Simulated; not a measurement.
Isoelectronic series with 63 electrons, all held in the configuration [Xe] 4f7 6s2, which need not be the ground one along the series. Method: Dirac Kohn-Sham, PBEsol, spin-unpolarised, spherical densities, finite nucleus; open shells fill j = l - 1/2 first; Fermi nuclear charge, rms radius of each element as measured or else 0.836 A^(1/3) + 0.57 fm; computed with a radial shooting solver on a logarithmic mesh with Libxc functionals. Total energies (hartree) and orbital eigenvalues (eV):

| ion | E (hartree) | 4f7/2 | 4f5/2 | 6s1/2 | 5p3/2 |
|---|---|---|---|---|---|
| Eu | -10847.6911 | -2.3032 | -2.9158 | -3.6373 | -22.6132 |
| Dy3+ | -12160.1793 | -56.1639 | -57.2385 | -27.8347 | -64.4034 |
| Tm6+ | -13562.9456 | -133.8422 | -135.5039 | -62.9920 | -121.1537 |
| Hf9+ | -15057.7353 | -230.6159 | -233.0223 | -107.4211 | -190.1531 |
| Re12+ | -16647.0394 | -344.8765 | -348.2125 | -160.5832 | -270.5969 |
| Pt15+ | -18333.5571 | -475.7959 | -480.2746 | -222.2598 | -362.1037 |
| Tl18+ | -20120.5125 | -622.8731 | -628.7368 | -292.3852 | -464.4680 |
| Po21+ | -22011.4529 | -785.7744 | -793.2962 | -370.9828 | -577.5764 |
| Fr24+ | -24010.4110 | -964.2605 | -973.7458 | -458.1392 | -701.3702 |
| Th27+ | -26122.2662 | -1158.148 | -1169.936 | -553.9955 | -835.8254 |
| Np30+ | -28352.9061 | -1367.288 | -1381.754 | -658.7454 | -980.9410 |
| Cm33+ | -30707.4757 | -1591.564 | -1609.121 | -772.6022 | -1136.739 |

4f7/2 drops below 6s1/2 between Eu and Dy3+. 4f7/2 drops below 5p3/2 between Dy3+ and Tm6+. 4f5/2 drops below 6s1/2 between Eu and Dy3+. 4f5/2 drops below 5p3/2 between Dy3+ and Tm6+.

Cost: 12 timed runs behind this took 0.21 to 0.24 s of wall time each (median 0.22 s), on one thread (processor not recorded).
